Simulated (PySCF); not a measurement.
C2H2N3, SMILES N1=CN=C[N]1, multiplicity 2.

Geometry optimised at PBE0-D3(BJ)/def2-SVP. The isomer is the one that the SMILES or the coordinates give; other isomers of the formula were not compared.

Two levels are set side by side: PBE/def2-TZVP (PySCF) and PBE0/def2-TZVP (PySCF). Same geometry, gas phase. Differences are taken from unrounded values.

| quantity | PBE0 |
|---|---|
| α-spin orbital gap (eV) | 8.26 |
| β-spin orbital gap (eV) | 2.47 |
| dipole moment (D) | 0.65 |
| mean polarisability (bohr³) | 71.6 |

**Question.** What does PBE give, and how far is it from PBE0? (Estimate from the structure and the level; the computed values follow.)

**Answer.** 
```tsv
quantity	PBE	PBE minus PBE0
α-spin orbital gap (eV)	5.89	-2.37
β-spin orbital gap (eV)	0.17	-2.29
dipole moment (D)	0.68	0.03
mean polarisability (bohr³)	56.1	-15.5
```

Rough cost on one machine, each run with all the roots and properties that it gave: PBE0 against PBE about 3 times.
